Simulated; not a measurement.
Born–Oppenheimer molecular dynamics of CH₆AlClO (10 atoms, charge 0, multiplicity 1). It starts from a rough guess of a transition structure, not a stationary point.

Method: UKS PBE0/STO-3G.

```yaml
ensemble: NVE (velocity Verlet)
time_step: 0.5 fs
steps_asked: 150
starting_velocities_drawn_for: 100 K
seed: 212442
```

Frames 1 fs apart, positions in Å, forces in eV/Å.

Velocities at 35.0 fs (Å/ps):

```
Al 6.67 -4.09 1.31
Cl -5.19 2.90 -1.30
H 1.11 2.60 -18.25
H -12.52 13.32 0.70
H -69.30 -8.07 -8.33
O 9.01 -16.24 8.60
C -2.49 18.01 -6.88
H -9.62 13.63 -9.87
H -1.55 26.87 1.39
H -17.39 2.30 -9.75
```

```xyz
10
Properties=species:S:1:pos:R:3:forces:R:3 time_fs=35.0 energy_less_start_eV=-1.006 T=1074
Al -1.497 -0.373 -0.085 -5.47 4.44 -1.98
Cl -1.030 -2.224 0.330 0.38 -6.36 1.21
H -1.889 -0.163 -1.513 0.24 0.12 -0.07
H -2.302 0.286 0.973 0.02 0.25 0.24
H 0.360 -0.979 0.357 2.63 -6.90 1.56
O 0.162 -0.111 0.179 0.51 6.82 -0.68
C 1.259 0.728 -0.032 2.55 0.69 0.10
H 1.737 0.536 -1.047 -0.44 0.43 0.90
H 2.026 0.509 0.786 -0.71 0.48 -1.04
H 0.899 1.769 0.073 0.30 0.02 -0.26
10
Properties=species:S:1:pos:R:3:forces:R:3 time_fs=36.0 energy_less_start_eV=-0.985 T=1051
Al -1.491 -0.376 -0.084 -5.84 5.32 -2.25
Cl -1.036 -2.221 0.329 0.31 -6.81 1.30
H -1.887 -0.160 -1.531 0.35 0.03 0.35
H -2.314 0.301 0.975 0.24 0.02 -0.04
H 0.304 -1.021 0.356 2.84 -5.94 1.33
O 0.171 -0.125 0.188 0.79 6.60 -0.60
C 1.257 0.746 -0.039 2.12 -0.51 0.38
H 1.725 0.552 -1.053 -0.32 0.42 0.78
H 2.021 0.538 0.782 -0.58 0.50 -1.05
H 0.882 1.772 0.062 0.08 0.37 -0.20
10
Properties=species:S:1:pos:R:3:forces:R:3 time_fs=37.0 energy_less_start_eV=-1.197 T=1247
Al -1.488 -0.377 -0.084 -5.80 6.05 -2.39
Cl -1.041 -2.221 0.328 0.20 -7.23 1.37
H -1.881 -0.157 -1.546 0.40 -0.06 0.63
H -2.324 0.315 0.976 0.41 -0.18 -0.25
H 0.275 -1.117 0.368 2.34 -1.09 0.39
O 0.181 -0.135 0.196 1.46 2.27 0.23
C 1.257 0.764 -0.046 1.26 -1.15 0.55
H 1.710 0.572 -1.051 -0.05 0.36 0.37
H 2.011 0.572 0.768 -0.16 0.45 -0.74
H 0.867 1.778 0.049 -0.05 0.59 -0.16
10
Properties=species:S:1:pos:R:3:forces:R:3 time_fs=38.0 energy_less_start_eV=-1.137 T=1195
Al -1.486 -0.377 -0.085 -5.34 6.50 -2.37
Cl -1.046 -2.223 0.328 0.08 -7.48 1.41
H -1.872 -0.154 -1.554 0.39 -0.13 0.75
H -2.330 0.328 0.975 0.48 -0.33 -0.37
H 0.268 -1.226 0.384 1.93 2.18 -0.20
O 0.191 -0.144 0.204 1.81 -0.65 0.72
C 1.259 0.781 -0.052 -0.02 -1.21 0.60
H 1.695 0.595 -1.046 0.28 0.24 -0.22
H 2.000 0.610 0.748 0.46 0.33 -0.17
H 0.851 1.790 0.034 -0.06 0.55 -0.14
10
Properties=species:S:1:pos:R:3:forces:R:3 time_fs=39.0 energy_less_start_eV=-0.976 T=1043
Al -1.486 -0.373 -0.086 -4.63 6.54 -2.20
Cl -1.051 -2.227 0.328 0.01 -7.43 1.40
H -1.859 -0.153 -1.556 0.33 -0.15 0.69
H -2.332 0.338 0.970 0.47 -0.39 -0.39
H 0.280 -1.314 0.398 1.53 3.55 -0.46
O 0.203 -0.153 0.212 1.99 -1.75 0.85
C 1.260 0.797 -0.057 -1.33 -0.93 0.53
H 1.683 0.620 -1.043 0.55 0.10 -0.76
H 1.992 0.652 0.726 1.08 0.19 0.46
H 0.835 1.807 0.019 0.01 0.26 -0.12
10
Properties=species:S:1:pos:R:3:forces:R:3 time_fs=40.0 energy_less_start_eV=-0.936 T=1005
Al -1.488 -0.368 -0.089 -3.79 6.13 -1.91
Cl -1.056 -2.233 0.328 0.03 -7.05 1.34
H -1.842 -0.152 -1.551 0.24 -0.12 0.47
H -2.329 0.344 0.962 0.39 -0.34 -0.30
H 0.306 -1.369 0.407 1.09 4.01 -0.57
O 0.215 -0.163 0.221 2.05 -1.97 0.81
C 1.260 0.812 -0.063 -2.12 -0.65 0.41
H 1.676 0.647 -1.047 0.64 -0.01 -0.98
H 1.995 0.695 0.708 1.38 0.11 0.81
H 0.819 1.826 0.002 0.09 -0.12 -0.08
10
Properties=species:S:1:pos:R:3:forces:R:3 time_fs=41.0 energy_less_start_eV=-1.091 T=1153
Al -1.492 -0.360 -0.092 -2.92 5.32 -1.51
Cl -1.060 -2.240 0.329 0.11 -6.38 1.23
H -1.824 -0.153 -1.542 0.14 -0.03 0.10
H -2.322 0.346 0.951 0.23 -0.19 -0.11
H 0.343 -1.386 0.411 0.66 4.07 -0.64
O 0.230 -0.175 0.231 2.00 -1.79 0.70
C 1.258 0.826 -0.067 -2.00 -0.56 0.32
H 1.674 0.673 -1.060 0.51 -0.06 -0.73
H 2.011 0.739 0.698 1.16 0.10 0.65
H 0.803 1.844 -0.016 0.11 -0.46 -0.01
10
Properties=species:S:1:pos:R:3:forces:R:3 time_fs=42.0 energy_less_start_eV=-1.392 T=1443
Al -1.496 -0.351 -0.095 -2.06 4.20 -1.07
Cl -1.065 -2.250 0.330 0.16 -5.53 1.08
H -1.804 -0.155 -1.532 0.05 0.08 -0.33
H -2.313 0.347 0.938 0.04 0.03 0.14
H 0.386 -1.364 0.409 0.37 3.83 -0.65
O 0.245 -0.187 0.241 1.80 -1.26 0.52
C 1.255 0.841 -0.072 -1.08 -0.69 0.29
H 1.678 0.699 -1.080 0.21 -0.10 -0.16
H 2.037 0.784 0.693 0.48 0.09 0.11
H 0.789 1.858 -0.034 0.03 -0.66 0.08
10
Properties=species:S:1:pos:R:3:forces:R:3 time_fs=43.0 energy_less_start_eV=-1.736 T=1774
Al -1.502 -0.340 -0.099 -1.26 2.91 -0.64
Cl -1.070 -2.261 0.331 0.10 -4.59 0.90
H -1.784 -0.155 -1.525 -0.01 0.21 -0.74
H -2.304 0.349 0.927 -0.15 0.28 0.40
H 0.433 -1.306 0.401 0.36 2.96 -0.55
O 0.261 -0.200 0.251 1.39 -0.05 0.23
C 1.251 0.854 -0.076 0.15 -0.94 0.26
H 1.683 0.724 -1.101 -0.12 -0.14 0.46
H 2.068 0.831 0.690 -0.32 0.04 -0.50
H 0.775 1.866 -0.051 -0.13 -0.68 0.18
10
Properties=species:S:1:pos:R:3:forces:R:3 time_fs=44.0 energy_less_start_eV=-1.967 T=1993
Al -1.507 -0.328 -0.103 -0.55 1.63 -0.29
Cl -1.075 -2.273 0.333 -0.06 -3.64 0.69
H -1.763 -0.153 -1.525 -0.03 0.32 -0.99
H -2.296 0.353 0.920 -0.30 0.50 0.60
H 0.484 -1.220 0.388 0.85 0.52 -0.25
O 0.278 -0.213 0.262 0.58 2.75 -0.27
C 1.247 0.867 -0.081 1.19 -1.23 0.23
H 1.688 0.747 -1.119 -0.39 -0.21 0.90
H 2.097 0.877 0.682 -0.97 -0.07 -0.89
H 0.759 1.867 -0.066 -0.34 -0.56 0.26
10
Properties=species:S:1:pos:R:3:forces:R:3 time_fs=45.0 energy_less_start_eV=-1.878 T=1909
Al -1.513 -0.315 -0.108 0.04 0.52 -0.06
Cl -1.080 -2.287 0.335 -0.25 -2.77 0.49
H -1.743 -0.149 -1.534 0.00 0.38 -0.99
H -2.291 0.361 0.919 -0.35 0.62 0.68
H 0.543 -1.131 0.373 2.10 -4.07 0.25
O 0.296 -0.225 0.272 -0.90 7.62 -0.96
C 1.244 0.879 -0.084 1.69 -1.46 0.21
H 1.688 0.768 -1.127 -0.53 -0.30 1.03
H 2.116 0.923 0.665 -1.29 -0.20 -0.97
H 0.741 1.863 -0.079 -0.51 -0.35 0.32
10
Properties=species:S:1:pos:R:3:forces:R:3 time_fs=46.0 energy_less_start_eV=-1.760 T=1806
Al -1.519 -0.302 -0.112 0.47 -0.31 0.02
Cl -1.085 -2.300 0.337 -0.39 -2.01 0.32
H -1.723 -0.141 -1.552 0.04 0.39 -0.73
H -2.289 0.376 0.924 -0.29 0.61 0.59
H 0.622 -1.080 0.359 3.17 -6.86 0.41
O 0.312 -0.231 0.282 -2.20 10.46 -1.23
C 1.243 0.890 -0.088 1.54 -1.44 0.19
H 1.684 0.787 -1.127 -0.52 -0.39 0.82
H 2.123 0.967 0.640 -1.25 -0.30 -0.72
H 0.717 1.855 -0.088 -0.59 -0.14 0.34
```

Of the whole run (75 fs, mean temperature of the second half 1402 K): The conserved energy stayed within 1.5 meV per atom of its start (net change -0.92 meV per atom), so the integration is sound. The system heated up, since it started high on the potential surface and ran downhill. A run of 0.075 ps of so small a system gives no equilibrium averages. The orbitals stay closed-shell, which can raise the energy where a bond breaks towards radicals; this wasn't checked here. Limits of this set-up: minimal basis.

Time of the run: 6.9 min on 1 thread of Arm Neoverse V1, with other jobs on the host, peak memory 0.12 GiB.
